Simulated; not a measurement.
Input (CCSD(T,full)/cc-pwCVTZ):
A basis named .json is the Basis Set Exchange file of that set.

Input:
```yaml
crystal:
  periodic: [false, false, false]
  atoms:
    - {symbol: F, position_ang: [0.99177048, -1.63084112, -0.42679355]}
    - {symbol: H, position_ang: [0.45299318, -1.31696039, 0.31741855]}
    - {symbol: C, position_ang: [1.09239545, 2.06222605, -1.09747924]}
    - {symbol: O, position_ang: [0.14731497, 0.99981911, -0.99749181]}
    - {symbol: H, position_ang: [1.94567139, 1.90875577, -0.43056620]}
    - {symbol: H, position_ang: [0.57869861, 2.97770548, -0.80889324]}
    - {symbol: H, position_ang: [1.45458147, 2.17293305, -2.12299771]}
    - {symbol: H, position_ang: [0.58515938, 0.16224384, -1.21752838]}
    - {symbol: C, position_ang: [-1.82469020, -0.88855528, 1.34851198]}
    - {symbol: O, position_ang: [-0.47308921, -0.44333238, 1.22324520]}
    - {symbol: H, position_ang: [-2.43632756, -0.12821624, 1.83876545]}
    - {symbol: H, position_ang: [-1.81401722, -1.78456696, 1.96606638]}
    - {symbol: H, position_ang: [-2.25889196, -1.13033298, 0.37491417]}
    - {symbol: H, position_ang: [-0.43383941, 0.32208992, 0.61173937]}
basis:
  gaussian:
    orbitals: cc-pwCVTZ.json
magnetization: {spin_polarized: false}
correlation: {method: ccsd_t, frozen_orbitals: {C: 0, F: 0, H: 0, O: 0}}
```

End of the output:

```
integrals: 3.69 GiB planned
1987 factors; integrals over basis functions are off by at most 9.9e-4 eV
1.69 GiB of device memory are held for the factors and their scratch space
mean field: 1.82 GiB planned
mean field evaluation 1: about -8983.0725 eV, gradient 4.4e1 eV
mean field evaluation 2: about -8983.3523 eV, gradient 4.4e1 eV
mean field evaluation 4: about -8986.7554 eV, gradient 3.8e0 eV
mean field evaluation 8: about -8986.8023 eV, gradient 2.7e-1 eV
mean field evaluation 16: about -8983.0715 eV, gradient 4.4e1 eV
mean field -8986.80258203 eV, -330.2589034161 hartree, gradient 3.2e-6 eV, S^2 0.000000; 0 other end points of the search recorded, 0 dependent functions left out
reference -8986.80258203 eV, -330.2589034161 hartree; 23, 23 occupied and 318, 318 virtual orbitals, 1987 factors
second order -38.44519351 eV of doubles, -0.00000000 eV of singles
coupled cluster: 25.35 GiB planned
cycle   1  -38.72691124 eV  change   -2.8e-1 eV  update   9.9e-2
cycle   2  -39.44659038 eV  change   -7.2e-1 eV  update   2.7e-2
cycle   3  -39.57118423 eV  change   -1.2e-1 eV  update   1.2e-2
cycle   4  -39.55575747 eV  change    1.5e-2 eV  update   2.3e-3
cycle   5  -39.55642322 eV  change   -6.7e-4 eV  update   1.0e-3
cycle   6  -39.55738452 eV  change   -9.6e-4 eV  update   2.8e-4
cycle   7  -39.55720969 eV  change    1.7e-4 eV  update   1.1e-4
cycle   8  -39.55712991 eV  change    8.0e-5 eV  update   3.3e-5
cycle   9  -39.55713215 eV  change   -2.2e-6 eV  update   1.3e-5
perturbative correction -1.13773966 eV, -0.0418111613 hartree
Total energy: -9027.49745384 eV, -331.7544123710 hartree
```
